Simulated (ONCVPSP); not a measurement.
**Varying the ONCV potential for fermium (Fm)**

Base potential:

```json
{"Element": "Fm (Z = 100)", "Generator": "ONCVPSP 4.0.1", "Type": "optimised norm-conserving Vanderbilt (ONCV)", "Functional": "revPBE", "Relativity": "scalar-relativistic", "Frozen core": "[Xe] 4f14", "Valence charge": "32", "Reference configuration": "5d10 5f12 6s2 6p6 (charge +2)", "Partial waves": "6s: rc 1.50 bohr, ncon 3, nbas 8, qcut 5.2 1/bohr, 2 projectors, debl 1.3 Ha; 6p: rc 2.45 bohr, ncon 4, nbas 7, qcut 4.7 1/bohr, 2 projectors, debl 2.8 Ha; 5d: rc 1.05 bohr, ncon 4, nbas 9, qcut 14.6 1/bohr, 2 projectors, debl 1.8 Ha; 5f: rc 1.05 bohr, ncon 5, nbas 9, qcut 10 1/bohr, 1 projector", "Local potential": "polynomial inside 0.80 bohr (lpopt 5, dvloc0 3 Ha)", "Core correction": "none"}
```

In the s channel the program set the typed energies aside and used -2.750, 0.250 Ha. In the d channel the program set the typed energies aside and used -5.553, 0.250 Ha.

All-electron outer shells of the reference configuration (revPBE, scalar-relativistic, ld1.x):

| shell | level (eV) | outermost node (bohr) | outermost maximum (bohr) |
| --- | --- | --- | --- |
| 6s | -74.82 | 0.66 | 1.14 |
| 6p | -39.56 | 0.76 | 1.39 |
| 5f | -19.61 | 0.37 | 0.82 |

Cutoffs, loose and tight: the cutoffs (Ha) at which the residual kinetic energy of the hardest occupied pseudo-wave falls to 1 and 0.1 mHa per electron. They do not see the model core or the augmentation charge, which bear on the density cutoff. Test errors are all-electron minus pseudo excitation energies from the reference, over the configurations 5d10 5f12 6s2 6p6 7s2; 5d10 5f12 6s2 6p6 7s1; 5d10 5f11 6s2 6p6; 5d10 5f12 6s2 6p6 7p2. A dash means not determined; rows that change the core or the reference have their own tests.

A true bound ghost makes a file unfit for plane-wave use even where its test errors are small: the radial tests pick states by their node count and pass the ghost by.

| change | outcome | cutoff, loose | cutoff, tight | bound ghosts | GHOST(+) flags above zero | largest test error (meV) |
| --- | --- | --- | --- | --- | --- | --- |
| base | generated, projector energies reset by the program | 281 Ha | 315 Ha | s, p | none | +95 |
| local potential polynomial inside 0.80 bohr (lpopt 5, dvloc0 -2 Ha) | generated, projector energies reset by the program | 281 Ha | 315 Ha | s, p | s | +96 |
| local potential polynomial inside 0.80 bohr (lpopt 5, dvloc0 -1 Ha) | generated, projector energies reset by the program | 281 Ha | 315 Ha | s, p | s | +95 |
| local potential polynomial inside 0.80 bohr (lpopt 5, dvloc0 1.5 Ha) | generated, projector energies reset by the program | 281 Ha | 315 Ha | s, p | s | +95 |
| local potential polynomial inside 0.80 bohr (lpopt 5, dvloc0 4 Ha) | generated, projector energies reset by the program | 281 Ha | 315 Ha | s, p | s | +95 |
| local potential polynomial inside 0.80 bohr (lpopt 5, dvloc0 5.5 Ha) | generated, projector energies reset by the program | 281 Ha | 315 Ha | s, p | s | +95 |
| local potential polynomial inside 0.80 bohr (lpopt 5, dvloc0 8 Ha) | generated, projector energies reset by the program | 281 Ha | 315 Ha | s, p | s, f | +94 |
| local potential polynomial inside 0.80 bohr (lpopt 5, dvloc0 9.5 Ha) | generated, projector energies reset by the program | 281 Ha | 315 Ha | s, p | s, f | +101 |

Reading the sweep of the dvloc0 (base included, trends over the rows without a ghost): Bound ghosts are found at -2, -1, 1.5, 3, 4, 5.5, 8, 9.5 Ha. Every judged row has one, so this setting neither creates nor removes them.

Time and hardware: 8 timed runs behind this took 8.6 to 9.6 s of wall time each (median 8.8 s), on one thread (processor not recorded).
